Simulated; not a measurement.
The numbers below are computed, except where a source is named.
All-electron atom: Am80+ in [Ne] 3s2 3p3 (the NIST ground configuration). Level of theory: Dirac Kohn-Sham, exchange-only PBE, spin-unpolarised, spherical densities, finite nucleus; open shells fill j = l - 1/2 first; Fermi nuclear charge, rms radius 5.9048 fm (a radial shooting solver on a logarithmic mesh with Libxc functionals).

Normalised radial functions P(r) = r R(r) (large component), r in bohr:

r          1s1/2   2p1/2   2p3/2
0.001005  3.0712  0.2326  0.0247
0.001247  3.5116  0.2827  0.0367
0.001547  3.9921  0.3450  0.0542
0.001921  4.5065  0.4230  0.0799
0.002384  5.0435  0.5211  0.1172
0.002935  5.5650  0.6400  0.1688
0.003642  6.0852  0.7954  0.2449
0.004521  6.5476  0.9914  0.3524
0.00561   6.9058  1.2368  0.5024
0.006963  7.1057  1.5402  0.7075
0.008573  7.0958  1.8930  0.9699
0.01064   6.8275  2.3231  1.3218
0.01321   6.2696  2.8081  1.7610
0.01639   5.4335  3.3212  2.2812
0.02018   4.4245  3.7957  2.8330
0.02504   3.2776  4.1955  3.4028
0.03108   2.1768  4.4081  3.8791
0.03858   1.2627  4.3408  4.1458
0.04788   0.6193  3.9384  4.0919
0.05895   0.2564  3.2554  3.6836
0.07316   0.0798  2.3570  2.9343
0.0908    0.0181  1.4568  2.0152
0.1127    0.0028  0.7398  1.1522
0.1399    0.0003  0.2942  0.5249
0.1722    0.0000  0.0909  0.1888
0.2137    0.0000  0.0186  0.0464
0.2652    0.0000  0.0024  0.0074
0.3292    0.0000  0.0002  0.0007
0.4086    0.0000  0.0000  0.0000

1s1/2: eigenvalue -132752 eV, 0 radial nodes, <r> = 0.0130 bohr, 90 % of the charge inside 0.0242 bohr. 2p1/2: eigenvalue -30326 eV, 0 radial nodes, <r> = 0.0429 bohr, 90 % of the charge inside 0.0728 bohr. 2p3/2: eigenvalue -25737 eV, 0 radial nodes, <r> = 0.0532 bohr, 90 % of the charge inside 0.0863 bohr.

Cost: the calculation behind this took 0.05 s of wall time on one thread (processor not recorded).
